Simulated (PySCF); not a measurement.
## Bonding in Au(CO)Br

Au(CO)Br, CAuBrO (singlet state).
Structure used (PBE0-D3(BJ)/def2-SVP), in Å, numbered top down from 1:
```xyz
4
CAuBrO angstrom
Au    -0.0057    0.0011   -0.6452
C      0.0088   -0.0005    1.2665
O      0.0181   -0.0020    2.3978
Br    -0.0211    0.0013   -3.0191
```

Bond orders from the PBE0/pcSseg-1 (def2-TZVP on Au) density (PySCF). Isolated species at its PBE0-D3(BJ)/def2-SVP geometry, gas phase. Atoms past krypton carry effective core potentials; spin–orbit coupling is left out. The calculation is non-relativistic apart from the core potentials, for bromine too.

Task: Set the Mayer orders of the bonds beside their lengths.

Result: 
```csv
bond,length (Å),Mayer order
Au1–C2,1.912,1.007
Au1–Br4,2.374,0.933
C2–O3,1.131,2.333
```

Task: Sum the orders of all bonds at each heavy atom with more than one neighbour.

Result: Au1 1.940, C2 3.340. Orders between atoms that aren't bonded are not in these sums.

The Mayer order sums products of elements of PS (density times overlap matrix) between the two atoms' basis functions, so it depends on the basis set.

Run time: the PBE0/pcSseg-1 Au:def2-TZVP NMR shielding run behind this (4 atoms in its input) took 9.2 s (wall time) on one thread (processor not recorded).
